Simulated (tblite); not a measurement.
Compound: C₅H₁₁AsSi.
SMILES with atom numbers: `[CH2:1]=[CH:2]/[CH:3]=[CH:4]/[CH2:5][AsH:6][SiH3:7]` (hydrogens: H8, H9 on C1; H10 on C2; H11 on C3; H12 on C4; H13, H14 on C5; H15 on As6; H16, H17, H18 on Si7)

Computed with GFN2-xTB (tblite), gas phase: L-BFGS steps from a force-field or distance-geometry start until the largest atomic force falls under 0.01 eV/Å.

Step 117: E = -553.7368 eV
```
atom  x, y, z in Å  |  force x, y, z in eV/Å
C1     -2.7255    1.5473    0.8663    0.014  -0.048  -0.021
C2     -2.3562    0.4151    0.2726   -0.036   0.075   0.058
C3     -1.0133   -0.1065    0.3293   -0.020  -0.017  -0.014
C4     -0.5984   -1.1670   -0.3670    0.038   0.024   0.035
C5      0.7844   -1.6788   -0.3742    0.053  -0.024  -0.006
As6     1.6878   -1.1923   -2.1208    0.018  -0.040   0.000
Si7     2.7785    0.6854   -1.3012    0.006   0.002   0.065
H8     -3.7332    1.9193    0.8135   -0.018   0.015  -0.008
H9     -2.0198    2.1456    1.4200   -0.026  -0.015   0.019
H10    -3.0766   -0.1645   -0.2917    0.023   0.017  -0.012
H11    -0.3260    0.4085    0.9876    0.047   0.038  -0.005
H12    -1.2898   -1.6766   -1.0268   -0.069  -0.040  -0.020
H13     0.7974   -2.7701   -0.2868   -0.012   0.002  -0.041
H14     1.3698   -1.2638    0.4500   -0.015  -0.019   0.001
H15     0.5407   -0.3674   -2.6411   -0.017  -0.012  -0.012
H16     3.9126    0.2074   -0.4936    0.024   0.030   0.002
H17     1.9578    1.5183   -0.4133   -0.018   0.010  -0.008
H18     3.3010    1.5465   -2.3640    0.009   0.002  -0.033
```

Step 118: E = -553.7374 eV
```
atom  x, y, z in Å  |  force x, y, z in eV/Å
C1     -2.7175    1.5506    0.8670    0.003   0.009   0.007
C2     -2.3523    0.4205    0.2696   -0.008  -0.006   0.015
C3     -1.0126   -0.1105    0.3312    0.011  -0.002   0.023
C4     -0.5954   -1.1670   -0.3703   -0.004   0.001  -0.016
C5      0.7869   -1.6835   -0.3706   -0.006  -0.007  -0.015
As6     1.6963   -1.2013   -2.1152    0.007  -0.034   0.004
Si7     2.7685    0.6889   -1.3001   -0.001   0.015   0.062
H8     -3.7221    1.9317    0.8093    0.001   0.010  -0.001
H9     -2.0082    2.1379    1.4279   -0.041   0.000   0.024
H10    -3.0722   -0.1517   -0.3024    0.016   0.013  -0.020
H11    -0.3278    0.3944    1.0024    0.018   0.018  -0.040
H12    -1.2848   -1.6685   -1.0434   -0.008  -0.001   0.039
H13     0.7934   -2.7748   -0.2825    0.002   0.007  -0.035
H14     1.3679   -1.2680    0.4566   -0.009  -0.033  -0.008
H15     0.5445   -0.3884   -2.6486    0.001  -0.021  -0.002
H16     3.9104    0.2258   -0.4946    0.019   0.030   0.001
H17     1.9381    1.5142   -0.4129   -0.010   0.003  -0.011
H18     3.2782    1.5560   -2.3647    0.009  -0.004  -0.029
```

Step 119: E = -553.7379 eV
```
atom  x, y, z in Å  |  force x, y, z in eV/Å
C1     -2.7099    1.5548    0.8637    0.001   0.021   0.018
C2     -2.3498    0.4222    0.2687    0.007  -0.042  -0.007
C3     -1.0116   -0.1133    0.3285    0.019   0.005   0.033
C4     -0.5950   -1.1710   -0.3712   -0.009  -0.009  -0.014
C5      0.7879   -1.6880   -0.3707   -0.035   0.005  -0.014
As6     1.6982   -1.2015   -2.1135    0.011  -0.027   0.009
Si7     2.7622    0.6934   -1.2965   -0.010   0.029   0.046
H8     -3.7131    1.9393    0.8064    0.001   0.012   0.000
H9     -1.9971    2.1398    1.4227   -0.044   0.004   0.023
H10    -3.0717   -0.1494   -0.3015    0.011   0.017  -0.019
H11    -0.3244    0.3904    0.9976    0.024   0.032  -0.029
H12    -1.2858   -1.6748   -1.0408   -0.006  -0.002   0.028
H13     0.7924   -2.7794   -0.2872    0.008   0.001  -0.027
H14     1.3659   -1.2749    0.4599   -0.003  -0.038  -0.019
H15     0.5431   -0.3934   -2.6465    0.003  -0.019  -0.006
H16     3.9071    0.2360   -0.4930    0.025   0.028   0.005
H17     1.9260    1.5106   -0.4065   -0.001   0.001  -0.019
H18     3.2668    1.5655   -2.3614   -0.002  -0.018  -0.009
```

Problem. Estimate the geometry and energy of step 120. (The exact step hangs on the optimiser's Hessian estimate; all steps are aligned on step 119, rigid shifts and turns removed.)

Solution. E = -553.7386 eV, largest force 0.061 eV/Å
```
atom  x, y, z in Å  |  force x, y, z in eV/Å
C1     -2.7004    1.5604    0.8601   -0.009  -0.002   0.016
C2     -2.3468    0.4243    0.2680    0.035  -0.046  -0.006
C3     -1.0107   -0.1172    0.3275    0.033  -0.020   0.012
C4     -0.5951   -1.1751   -0.3738   -0.035   0.012   0.010
C5      0.7874   -1.6942   -0.3708   -0.059   0.006  -0.015
As6     1.7047   -1.2046   -2.1088    0.012  -0.003   0.019
Si7     2.7552    0.7008   -1.2921   -0.008   0.017   0.006
H8     -3.7019    1.9493    0.8033    0.001   0.017  -0.001
H9     -1.9845    2.1411    1.4184   -0.032   0.021   0.032
H10    -3.0712   -0.1444   -0.3010    0.001   0.008  -0.027
H11    -0.3205    0.3820    0.9968    0.020   0.046  -0.023
H12    -1.2881   -1.6785   -1.0414    0.007   0.002   0.021
H13     0.7885   -2.7860   -0.2932    0.013   0.000  -0.016
H14     1.3610   -1.2853    0.4650    0.007  -0.044  -0.028
H15     0.5453   -0.4048   -2.6457    0.010  -0.019  -0.012
H16     3.9067    0.2539   -0.4921    0.023   0.028   0.008
H17     1.9103    1.5070   -0.4016   -0.001   0.012  -0.013
H18     3.2512    1.5776   -2.3598   -0.017  -0.036   0.018
```

The energy changes by -0.0007 eV. The first-order estimate −F·Δx gives -0.0010 eV and the mean of the old and new forces, exact on a quadratic surface, -0.0007 eV. The step makes an angle of 82° with the force vector and moves no atom by more than 0.020 Å.

The cost below is that of the whole relaxation. On an Arm Neoverse N1 with one thread, no GPU, on a shared host, this took 3.1 s.
